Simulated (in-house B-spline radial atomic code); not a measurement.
## Ionising the californium ion Cf⁶⁺ with different functionals

Computed with a B-spline radial code for spherical atoms: four-component Dirac-Coulomb Hamiltonian, Fermi nucleus of rms radius 5.84348 fm, spin-restricted, spherical fractional occupations for the functionals, and exact exchange of hybrids averaged over the configuration. The ionisation energy is the difference of two self-consistent energies, [Rn] 5f6 → [Rn] 5f5, without Breit or QED terms; ε is the level of the shell that loses the electron (mean over j). The electron is taken from both j subshells in proportion to 2j + 1, so the result is a j average, not the step between ground levels.

| method | rung | ΔSCF (eV) | -ε(5f) (eV) |
| --- | --- | --- | --- |
| BHandHLYP | global hybrid | 93.06 | 89.35 |
| B3LYP | global hybrid | 93.60 | 86.33 |
| B97-1 | global hybrid | 93.64 | 86.49 |
| LC-wPBE | range-separated hybrid | 93.69 | 89.52 |

Among the functionals, which spreads more, the ΔSCF values or the orbital energies?

The orbital energies: ΔSCF values span about 0.63 eV and the orbital energies 3.19 eV; here energy differences depend much less on the functional than eigenvalues do.

How do they compare with the NIST value?

NIST lists 91 eV ± 2 (tabulated theory, ground level to ground level). Errors run from +2.06 to +2.69 eV; all lie within about twice that uncertainty, so the table can't rank the methods.

Cost: 4 timed runs behind this needed 2.8 to 8.5 s of wall time each, on one thread (processor not recorded).
